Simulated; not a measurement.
Results of a calculation; reference values are marked as such.
Numerical settings for neutral rutherfordium, [Rn] 5f14 6d2 7s2. Level of theory: Dirac Kohn-Sham, PBE, spin-unpolarised, spherical densities, point nucleus; open shells are shared between the two j in proportion to 2j + 1 (a radial shooting solver on a logarithmic mesh with Libxc functionals). The defaults (mesh step 0.008 in ln r, mesh end at 40 bohr or more with all orbitals vanishing there, Anderson mixing 0.5 over 9 steps, residual threshold near 1e-9 with the energy settled to 1e-9 hartree or 1e-11 of itself, here a cap of 63 iterations) give E = -38778.948 hartree and 6d5/2 at -1.836 eV in 16 iterations. Times are rough (one thread of a shared host). Changes against that run (0 stands for a change within the tolerance of the run):

setting                    iterations  converged  E (mhartree)  e(6d5/2) (meV)  CPU (s)
mesh step in ln r 0.003            16        yes             0               0      0.7
mesh step in ln r 0.08              2         no      diverged               -     0.08
mesh step in ln r 0.12              4         no      diverged               -     0.02
mesh end (bohr) 400                16        yes             0               0     0.28
mesh end (bohr) 12                 15        yes        +0.216           +27.5     0.25
residual threshold 1e-16           63         no             0               0     0.54
residual threshold 0.1              8        yes       +0.0559             +57     0.19
mixing 0.01                        61        yes             0               0     0.94
linear mixing, mixing 0.2          63         no             0               0     0.76
linear mixing, mixing 0.8          63         no      +5.9e+04       -2.29e+05      2.4
mixing history 20                  21        yes             0               0     0.33
iteration cap 3                     3         no          +117           -53.6     0.08

No run marked as converged misses the energy by more than 1 mhartree. A mesh that ends early acts as a hard wall.

Hardware used for the timed runs behind this: one thread of Arm Neoverse V1. The machines were shared with other jobs.
